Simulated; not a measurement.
All-electron atom: Mc I in [Rn] 5f14 6d9.5 7s2 7p3 7d0.5 (fractional occupations, a model configuration). All-electron calculation, scalar-relativistic Kohn-Sham, PBE, spin-unpolarised, spherical densities, finite nucleus; Fermi nuclear charge, rms radius 6.1 fm (estimated from 0.836 A^(1/3) + 0.57 fm). Program: a radial shooting solver on a logarithmic mesh with Libxc functionals.

Unscreened Slater integrals over Kohn-Sham orbitals (hartree).

integral,value
"F0(7d,7d)",0.073165
"F2(7d,7d)",0.035508
"F4(7d,7d)",0.022555
"F0(7d,7p)",0.099427
"F2(7d,7p)",0.018447
"G1(7d,7p)",0.010756
"G3(7d,7p)",0.0065507
"F0(7d,7s)",0.10046
"G2(7d,7s)",0.0014357
"F0(7d,6d)",0.10088
"F2(7d,6d)",0.0058889
"F4(7d,6d)",0.0015068
"G0(7d,6d)",0.00061399
"G2(7d,6d)",0.00077722
"G4(7d,6d)",0.00063979
"F0(7p,7p)",0.29551
"F2(7p,7p)",0.15962
"F0(7p,7s)",0.34416
"G1(7p,7s)",0.16350
"F0(7p,6d)",0.36367
"F2(7p,6d)",0.12188
"G1(7p,6d)",0.051368
"G3(7p,6d)",0.041676
"F0(7s,7s)",0.44631
"F0(7s,6d)",0.50426
"G2(7s,6d)",0.16833
"F0(6d,6d)",0.62090
"F2(6d,6d)",0.33341
"F4(6d,6d)",0.22555

Derived for the open shells (J is the average intra-shell exchange parameter used in DFT+U). 6d: Racah B = F2/49 - 5 F4/441 = 0.004247 hartree, C = 35 F4/441 = 0.01790 hartree, C/B = 4.21, F4/F2 = 0.676, J = (F2 + F4)/14 = 0.03993 hartree. 7p: J = F2/5 = 0.03192 hartree. 7d: Racah B = F2/49 - 5 F4/441 = 0.0004689 hartree, C = 35 F4/441 = 0.001790 hartree, C/B = 3.82, F4/F2 = 0.635, J = (F2 + F4)/14 = 0.004147 hartree.

Cost: the calculation behind this took 0.27 s on one thread (processor not recorded).
